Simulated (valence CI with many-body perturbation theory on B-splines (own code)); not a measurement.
# Fm LI: E2, M1 decay

Computed by relativistic CI+MBPT: four valence electrons over a frozen Dirac-Fock core [Kr] 4d10, a basis of 8 s, 8 p, 9 d, 9 f, 6 g, 3 h, 2 i functions for each j, with the one-electron correlation potential Σ1, the two-electron term Σ2, the three-electron term Σ3, Breit, model QED; selected CI, second order for the rest, scaled by the run's own slope (own B-spline code, finite nucleus).

The last digits are not significant, and no measured levels were compared; by estimate large intervals hold to a few tenths of a per cent, small ones and those within an open d or f shell to about a per cent. Core correlation moves these levels by up to 12000 cm⁻¹, and in measured spectra 5 to 20 % of such shifts remained as error; rates that hang on mixing are uncertain with them. Only levels of the ground parity were solved; by the run's estimate the other parity begins above the list, which can be wrong where configurations are misplaced.

Lines 1 to 50 of 120 in falling wavelength, among levels below 71.238 eV, chosen from the decays that carry over 1 % of a level's rate. Wavelengths and rates use the calculated energies. Electric multipoles are in the length gauge, E1 and E2 with the static RPA response of the core. Weak lines are less certain than strong ones. Lines between different terms over intervals too small for the method are left out, as are lines whose strength nearly cancels.

Levels are named by their leading jj configuration (3d3/2^4 stands for four electrons in 3d with j = 3/2), which in mixed levels can hold well under half, so a name can repeat and another be missing. Letters in brackets count levels of one name in rising energy.

| λ vac (Å) | Upper | Lower | Type | A (s⁻¹) | Branch % |
| --- | --- | --- | --- | --- | --- |
| 17810 | (4f5/2^3 4f7/2) J=8 | (4f5/2^3 4f7/2) J=7 | M1 | 1.45e+00 | 100.0 |
| 11620 | (4f5/2^3 4f7/2) J=7 | (4f5/2^3 4f7/2) J=6 [a] | M1 | 9.51e+00 | 100.0 |
| 3868 | (4f5/2^3 4f7/2) J=5 [c] | (4f5/2^3 4f7/2) J=4 [c] | M1 | 1.67e+02 | 1.0 |
| 3390 | (4f5/2^3 4f7/2) J=3 [c] | (4f5/2^3 4f7/2) J=4 [c] | M1 | 3.37e+02 | 2.8 |
| 2403 | (4f5/2^2 4f7/2^2) J=5 [b] | (4f5/2^2 4f7/2^2) J=4 [a] | M1 | 1.13e+03 | 1.2 |
| 2255 | (4f5/2^3 4f7/2) J=6 [a] | (4f5/2^3 4f7/2) J=5 [a] | M1 | 1.88e+03 | 99.8 |
| 2099 | (4f5/2^3 4f7/2) J=2 [c] | (4f5/2^3 4f7/2) J=1 [b] | M1 | 1.82e+03 | 8.1 |
| 2049 | (4f5/2^2 4f7/2^2) J=8 [b] | (4f5/2^2 4f7/2^2) J=7 [a] | M1 | 9.57e+02 | 2.1 |
| 1983 | (4f5/2^4) J=2 | (4f5/2^4) J=4 | E2 | 3.69e-02 | 100.0 |
| 1937 | (4f5/2^3 4f7/2) J=5 [b] | (4f5/2^3 4f7/2) J=6 [a] | M1 | 3.44e+02 | 2.5 |
| 1648 | (4f5/2^3 4f7/2) J=4 [b] | (4f5/2^3 4f7/2) J=3 [b] | M1 | 2.09e+03 | 21.2 |
| 1513 | (4f5/2^3 4f7/2) J=5 [b] | (4f5/2^3 4f7/2) J=4 [a] | M1 | 1.84e+03 | 13.1 |
| 1488 | (4f5/2^3 4f7/2) J=5 [c] | (4f5/2^3 4f7/2) J=4 [b] | M1 | 2.26e+03 | 14.1 |
| 1417 | (4f5/2^3 4f7/2) J=4 [b] | (4f5/2^3 4f7/2) J=3 [a] | M1 | 3.84e+02 | 3.9 |
| 1412 | (4f5/2^3 4f7/2) J=3 [c] | (4f5/2^3 4f7/2) J=4 [b] | M1 | 2.66e+02 | 2.2 |
| 1405 | (4f5/2^3 4f7/2) J=4 [c] | (4f5/2^3 4f7/2) J=5 [b] | M1 | 1.21e+03 | 5.3 |
| 1297 | (4f5/2^3 4f7/2) J=6 [b] | (4f5/2^3 4f7/2) J=5 [b] | M1 | 6.98e+02 | 3.9 |
| 1197 | (4f5/2^2 4f7/2^2) J=3 [b] | (4f5/2^3 4f7/2) J=3 [c] | M1 | 1.18e+03 | 1.4 |
| 1173 | (4f5/2^2 4f7/2^2) J=6 [b] | (4f5/2^2 4f7/2^2) J=6 [a] | M1 | 1.63e+03 | 2.1 |
| 1042 | (4f5/2^3 4f7/2) J=4 [b] | (4f5/2^3 4f7/2) J=4 [a] | M1 | 4.32e+02 | 4.4 |
| 1042 | (4f5/2^3 4f7/2) J=5 [b] | (4f5/2^3 4f7/2) J=5 [a] | M1 | 1.45e+03 | 10.4 |
| 1030 | (4f5/2^3 4f7/2) J=5 [c] | (4f5/2^3 4f7/2) J=5 [b] | M1 | 8.46e+02 | 5.3 |
| 980.2 | (4f5/2^3 4f7/2) J=4 [c] | (4f5/2^3 4f7/2) J=3 [b] | M1 | 1.29e+04 | 56.9 |
| 931.2 | (4f5/2^4) J=0 | (4f5/2^4) J=2 | E2 | 7.29e+00 | 100.0 |
| 884.7 | (4f5/2^2 4f7/2^2) J=3 [b] | (4f5/2^3 4f7/2) J=4 [c] | M1 | 2.05e+03 | 2.4 |
| 883.6 | (4f5/2^2 4f7/2^2) J=4 [c] | (4f5/2^3 4f7/2) J=4 [c] | M1 | 7.24e+03 | 3.8 |
| 856.0 | (4f5/2^2 4f7/2^2) J=0 [a] | (4f5/2^3 4f7/2) J=1 [b] | M1 | 5.75e+03 | 11.6 |
| 836.1 | (4f5/2^3 4f7/2) J=2 [c] | (4f5/2^3 4f7/2) J=2 [b] | M1 | 5.14e+03 | 22.8 |
| 832.5 | (4f5/2^3 4f7/2) J=6 [b] | (4f5/2^3 4f7/2) J=7 | M1 | 1.40e+03 | 7.7 |
| 831.7 | (4f5/2^3 4f7/2) J=3 [c] | (4f5/2^3 4f7/2) J=2 [b] | M1 | 1.29e+03 | 10.5 |
| 794.7 | (4f5/2^3 4f7/2) J=4 [b] | (4f5/2^3 4f7/2) J=5 [a] | M1 | 5.74e+02 | 5.8 |
| 764.0 | (4f5/2^3 4f7/2) J=2 [c] | (4f5/2^3 4f7/2) J=3 [b] | M1 | 4.79e+02 | 2.1 |
| 760.4 | (4f5/2^3 4f7/2) J=3 [c] | (4f5/2^3 4f7/2) J=3 [b] | M1 | 3.71e+03 | 30.3 |
| 748.4 | (4f5/2^2 4f7/2^2) J=5 [a] | (4f5/2^3 4f7/2) J=5 [b] | M1 | 2.35e+04 | 12.1 |
| 747.9 | (4f5/2^2 4f7/2^2) J=4 [b] | (4f5/2^3 4f7/2) J=4 [b] | M1 | 8.07e+03 | 6.7 |
| 728.3 | (4f5/2^3 4f7/2) J=4 [c] | (4f5/2^3 4f7/2) J=4 [a] | M1 | 4.17e+03 | 18.4 |
| 728.1 | (4f5/2^3 4f7/2) J=2 [c] | (4f5/2^3 4f7/2) J=2 [a] | M1 | 2.57e+03 | 11.4 |
| 724.7 | (4f5/2^3 4f7/2) J=3 [c] | (4f5/2^3 4f7/2) J=2 [a] | M1 | 5.09e+03 | 41.6 |
| 715.6 | (4f5/2^2 4f7/2^2) J=6 [a] | (4f5/2^3 4f7/2) J=6 [a] | M1 | 2.26e+04 | 9.4 |
| 710.3 | (4f5/2^3 4f7/2) J=2 [c] | (4f5/2^3 4f7/2) J=3 [a] | M1 | 1.87e+03 | 8.3 |
| 707.1 | (4f5/2^3 4f7/2) J=3 [c] | (4f5/2^3 4f7/2) J=3 [a] | M1 | 2.38e+02 | 1.9 |
| 690.0 | (4f5/2^3 4f7/2) J=1 [b] | (4f5/2^4) J=0 | M1 | 7.93e+04 | 90.7 |
| 688.8 | (4f5/2^3 4f7/2) J=1 [a] | (4f5/2^4) J=2 | M1 | 6.13e+04 | 100.0 |
| 672.6 | (4f5/2^3 4f7/2) J=5 [c] | (4f5/2^3 4f7/2) J=6 [a] | M1 | 1.01e+03 | 6.3 |
| 648.0 | (4f5/2^2 4f7/2^2) J=7 [a] | (4f5/2^3 4f7/2) J=7 | M1 | 5.02e+04 | 37.6 |
| 647.9 | (4f5/2^3 4f7/2) J=5 [a] | (4f5/2^4) J=4 | M1 | 1.34e+05 | 100.0 |
| 647.8 | (4f5/2^2 4f7/2^2) J=3 [b] | (4f5/2^3 4f7/2) J=4 [b] | M1 | 2.28e+04 | 27.0 |
| 647.2 | (4f5/2^2 4f7/2^2) J=4 [c] | (4f5/2^3 4f7/2) J=4 [b] | M1 | 7.05e+03 | 3.7 |
| 628.3 | (4f5/2^3 4f7/2) J=3 [a] | (4f5/2^4) J=2 | M1 | 6.13e+03 | 13.5 |
| 624.2 | (4f5/2^2 4f7/2^2) J=3 [a] | (4f5/2^3 4f7/2) J=2 [b] | M1 | 1.12e+04 | 5.8 |

Timing: the calculation behind this took 4.4 min of wall time on one thread of Intel Xeon at 2.3 GHz. The host was shared with other jobs.
